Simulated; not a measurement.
`F[BH][GeH2][SH]` + `FC[SiH](F)Cl` → `F[BH][GeH2][F]` + `FC[SiH](S)Cl`  (redistribution)

Computed with an electronic-structure code on PBE0-D4/def2-TZVP structures; ΔE is electronic, products minus reactants. CBS: MP2 limit from def2 TZ/QZ plus the TZ coupled-cluster correction, frozen cores. DFT in def2-TZVPP. B3LYP here is the variant with VWN-RPA as its local correlation; programs differ in this. For Ge outer-core shells are correlated without core-valence functions, which leaves a few kJ/mol of doubt a bond. Scalar relativity is left out up to krypton. Each species was taken in one conformer, which may not be the lowest.

| level | ΔE (kJ/mol) | difference from CCSD(T)/CBS |
| --- | --- | --- |
| PBE-D4 | 69.7 | -9.7 |
| r2SCAN-D4 | 75.8 | -3.6 |
| PBE0-D4 | 73.1 | -6.3 |
| ωB97X-V | 71.3 | -8.1 |
| B2PLYP | 77.5 | -1.9 |
| r2SCAN | 76.1 | -3.3 |
| PBE0 | 74.3 | -5.1 |
| B3LYP | 77.2 | -2.2 |
| HF/def2-TZVPP | 81.1 | 1.7 |
| MP2/def2-TZVPP | 78.8 | -0.6 |
| SCS-MP2/def2-TZVPP | 77.4 | -2.0 |
| CCSD/def2-TZVPP | 80.0 | 0.6 |
| CCSD(T)/def2-TZVPP | 78.9 | -0.5 |
| SCS-MP2/def2-QZVPP | 77.4 | -2.0 |
| HF/CBS(def2) | 80.9 | 1.5 |
| MP2/CBS(def2) | 79.4 | 0.0 |
| CCSD(T)/CBS | 79.4 | 0 |

Largest T1 diagnostic among the species: 0.013.

From PBE to PBE0 (25 % exact exchange), in def2-TZVPP and without D4, ΔE moves by +3.3 kJ/mol.

CCSD(T)/CBS has its own doubt, a few kJ/mol and more with outer-core shells, so smaller differences from it don't rank the levels.

Wall-clock times of runs on species here (7 to 9 atoms): PBE-D4/def2-TZVPP single point (4 runs), 1.9 to 2.6 s each; r2SCAN-D4/def2-TZVPP single point (4 runs), 3.8 to 5.5 s each; PBE0-D4/def2-TZVP relaxation (4 runs), 21 to 44 s each; CCSD(T)/def2-TZVPP single point (4 runs), 78 s to 2.1 min each. They ran on 2 to 4 threads of Arm Neoverse V1 (where recorded). Some hosts were shared, and the program was a development build.
